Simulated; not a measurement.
The numbers below are computed, except where a source is named.
All-electron atom: Rf1.125+ in [Rn] 5f14 6d1 7s(up 1, down 0.875) (fractional occupations, a model configuration). Level of theory: scalar-relativistic Kohn-Sham, r2SCAN, spin-polarised, spherical densities, finite nucleus; open shells are filled with parallel spins first (spin-orbit coupling, left out, can overturn this in heavy ions); meta-GGA in the generalised Kohn-Sham scheme; Fermi nuclear charge, rms radius 5.95 fm (estimated from 0.836 A^(1/3) + 0.57 fm) (a radial shooting solver on a logarithmic mesh with Libxc functionals).

Radial electron density D(r) = 4 pi r^2 rho(r):

```
   r/bohr * D(r) (the largest magnitude, 212, reaches the edge; | marks zero)
 0.002336 |                         *
 0.002719 |                            *
 0.003191 |                               *
 0.003744 |                                  *
 0.004359 |                                     *
 0.005115 |                                       *
 0.006003 |                                        *
 0.006988 |                                        *
 0.008201 |                                       *
 0.009624 |                                     *
   0.0112 |                                   *
  0.01315 |                                  *
  0.01543 |                                  *
  0.01796 |                                    *
  0.02108 |                                         *
  0.02474 |                                              *
   0.0288 |                                                   *
  0.03379 |                                                      *
  0.03966 |                                                     *
  0.04617 |                                                 *
  0.05418 |                                            *
  0.06358 |                                           *
  0.07401 |                                             *
  0.08686 |                                                   *
   0.1019 |                                                     *
   0.1187 |                                                  *
   0.1392 |                                         *
   0.1634 |                                   *
   0.1902 |                                    *
   0.2232 |                                        *
    0.262 |                                       *
    0.305 |                                *
   0.3579 |                     *
     0.42 |               *
   0.4889 |              *
   0.5738 |              *
   0.6733 |             *
   0.7839 |          *
   0.9199 |       *
     1.08 |     *
    1.257 |   *
    1.475 |  *
    1.731 | *
    2.015 |*
    2.364 |*
    2.775 *
     3.23 *
    3.791 *
    4.448 *
    5.178 *
    6.077 *
    7.131 *
    8.302 *
```

D(r) has 5 maxima, at r = 0.00650, 0.0352, 0.100, 0.240, 0.556 bohr, and minima at 0.0140, 0.0621, 0.173, 0.474 bohr, inside which lie 1.80, 10.63, 30.21, 62.98 electrons.

Cost: the calculation behind this took 0.36 s on one thread (processor not recorded).
